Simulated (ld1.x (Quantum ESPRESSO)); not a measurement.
**Building the TM potential for Ra (Z = 88) (revPBE, scalar-relativistic).**

```json
{
  "Element": "Ra",
  "Generator": "ld1.x (Quantum ESPRESSO) 7.5",
  "Type": "norm-conserving Troullier–Martins (Kleinman–Bylander form)",
  "Functional": "revPBE",
  "Relativity": "scalar-relativistic",
  "Frozen core": "[Rn]",
  "Valence charge": "2",
  "Reference configuration": "6d0 7s2 7p0",
  "Partial waves": "7s (bound): rc 4.20 bohr; 7p (bound, empty): rc 2.38 bohr; 6d (bound, empty): rc 3.10 bohr",
  "Local potential": "all-electron potential smoothed inside 2.65 bohr (lloc = -1)",
  "Core correction": "a·sin(br)/r model core inside 2.70 bohr"
}
```

**Question.** Does the generator finish with these settings?

**Answer.** Yes, a potential is produced.

**Question.** Estimate the cutoffs (Ry, on a coarse ladder) from which the occupation-weighted sum of valence levels, in a spherical-Bessel basis at the reference potential, stays within 10 and 1 mRy of its value at 400 Ry.

**Answer.** 6 Ry and 6 Ry. The cutoffs count occupied waves only; the empty 7p level needs 140 Ry at the loose tolerance.

**Question.** What does a ghost test show?

**Answer.** Ghost states, extra bound levels that the all-electron valence spectrum of the same l lacks: s at -44.7 eV, p at -29.9 eV, p at -17.0 eV. A true bound ghost makes a file unfit for plane-wave use. The logarithmic derivative shows an extra or strongly shifted pseudo pole above the reference energy (s near 1.67 Ry).

Its largest configuration-test error is -37 meV (6d1 7s0 7p0). 2 of 7 tests not solved or not reliable. Not counted: 6d0 7s1 7p1 (solver errors, printed error -6.9 eV); 6d0 7s0 7p2 (solver errors, printed error -6.7 eV).

The calculation behind this needed 4.2 s of wall time on one thread (processor not recorded).
